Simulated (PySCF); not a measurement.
CF3COOCH3, C3H3F3O2.
Structure used (GFN2-xTB), in Å, numbered top down from 1:
```
atom  x, y, z in Å
C1    -1.879    0.137    0.332
O2    -0.498    0.504    0.346
C3     0.360   -0.430    0.004
O4     0.125   -1.555   -0.318
C5     1.804    0.154    0.081
F6     1.947    1.199   -0.743
F7     2.084    0.581    1.317
F8     2.717   -0.753   -0.252
H9    -2.056   -0.686    1.026
H10   -2.426    1.024    0.638
H11   -2.173   -0.173   -0.672
```

Computed geometry: GFN2-xTB, gas phase.

Masses are those of the commonest isotopes; rigid-rotor values at the optimised geometry. The values belong to one conformer with, in the numbering `[CH3:1][O:2][C:3](=[O:4])[C:5]([F:6])([F:7])[F:8]`, C1–O2–C3–O4 0°.

(1) What are A, B and C (GHz)?

(2) What kind of rotor is it?

(3) What does the inertial defect say?

(4) Give the other two planar moments, Paa and Pbb, and the rms extents of the mass along the axes.

(5) Estimate the classical rotational partition function at 10 K, 200 K and 500 K.

## Answers

(1) Ia = 139.74, Ib = 334.21, Ic = 382.49 u·Å²; 505379 MHz·u·Å²/I gives 3617, 1512 and 1321 MHz, that is A = 3.6166, B = 1.5122, C = 1.3213 GHz.

(2) An asymmetric top: κ = (2 × 1512 − 3617 − 1321)/(3617 − 1321) = -0.83.

(3) Not planar: Δ = Ic − Ia − Ib = -91.46 u·Å². For a rigid frame Δ = −2 Σ m c², so Σ m c² = 45.73 u·Å² lies off the ab plane: 1.59 from hydrogen and 44.14 from heavier atoms. The atom farthest from that plane is 1.08 Å away.

(4) Paa = Σ m a² = (Ib + Ic − Ia)/2 = 288.48 and Pbb = Σ m b² = (Ia + Ic − Ib)/2 = 94.01 u·Å². With the mass M = 128.01 u, the rms extents √(P/M) along a, b and c are 1.50, 0.86, 0.60 Å.

(5) Point group Cs, symmetry number σ = 1; q = (√π/σ)·√((kT/h)³/(ABC)), k/h = 20836.6 MHz/K: 1980 at 10 K, 177000 at 200 K, 701000 at 500 K.

No GFN2-xTB frequencies stand behind this structure, so it isn't proved a minimum. Constants of a rigid frame at the computed geometry: no zero-point averaging, no centrifugal distortion.

Cost: the B3LYP/pcJ-1 indirect spin-spin coupling run behind this (11 atoms in its input) needed 52 s (wall time) on one thread (processor not recorded).
